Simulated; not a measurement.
Values are calculated unless marked as measured or tabulated.
Species: the mercury ion Hg15+. Configuration: [Kr] 4d10 4f13 5s2 5p3 5d1 (not the ground configuration). Level of theory: Dirac Kohn-Sham, PBE, spin-unpolarised, spherical densities, point nucleus; open shells fill j = l - 1/2 first (a radial shooting solver on a logarithmic mesh with Libxc functionals).

Normalised radial functions P(r) = r R(r) (large component), r in bohr:

```
   r/bohr * 4f7/2, o 5s1/2, + 5d3/2 (the largest magnitude, 1.52, reaches the edge; | marks zero, & curves that meet)
0.0009424                             & o
  0.00108                             & o
 0.001237                             & o
 0.001417                             & o
 0.001624                             & o
  0.00186                             &  o
 0.002131                             &  o
 0.002442                             &  o
 0.002797                             &  o
 0.003205                             &   o
 0.003672                             &   o
 0.004207                             &   o
 0.004819                             &   o
 0.005521                             &   o
 0.006326                             &   o
 0.007247                             &   o
 0.008303                             &   o
 0.009513                             &   o
   0.0109                             &   o
  0.01249                             &  o
  0.01431                             & o
  0.01639                             &o
  0.01878                             &+
  0.02151                            o*+
  0.02465                           o *+
  0.02824                         o   *+
  0.03235                        o    * +
  0.03706                       o     *  +
  0.04246                      o      *  +
  0.04826                      o      |*  +
  0.05529                       o     |*   +
  0.06335                         o   |*    +
  0.07258                           o | *    +
  0.08315                             |o *    +
  0.09526                             |   *o  +
   0.1091                             |     * &
    0.125                             |      +*o
   0.1433                             |     +  o*
   0.1641                             |  +   o     *
    0.188                             +  o            *
   0.2154                         +o  |                   *
   0.2468                     &       |                      *
   0.2828                o +          |                        *
    0.324               o +           |                          *
   0.3712                  &          |                          *
   0.4252                     +  o    |                         *
   0.4872                          +  |  o                    *
   0.5582                             |  +        o        *
   0.6395                             |         +       *o
   0.7326                             |             * +      o
   0.8394                             |         *         +   o
   0.9616                             |      *             &
    1.102                             |   *           o   +
    1.262                             | *        o    +
    1.446                             |*    o     +
    1.657                             |* o    +
    1.898                             *o  +
    2.175                             & +
    2.491                             &+
    2.854                             &
     3.27                             &
```

4f7/2: eigenvalue -410.18 eV, 0 radial nodes, <r> = 0.463 bohr, 90 % of the charge inside 0.730 bohr. 5s1/2: eigenvalue -407.79 eV, 4 radial nodes at r = 0.0194, 0.0782, 0.202, 0.465 bohr, <r> = 0.833 bohr, 90 % of the charge inside 1.17 bohr. 5d3/2: eigenvalue -274.27 eV, 2 radial nodes at r = 0.185, 0.522 bohr, <r> = 1.02 bohr, 90 % of the charge inside 1.46 bohr.

The run behind this took 0.23 s on one thread of Arm Neoverse N1. The host was shared with other jobs.
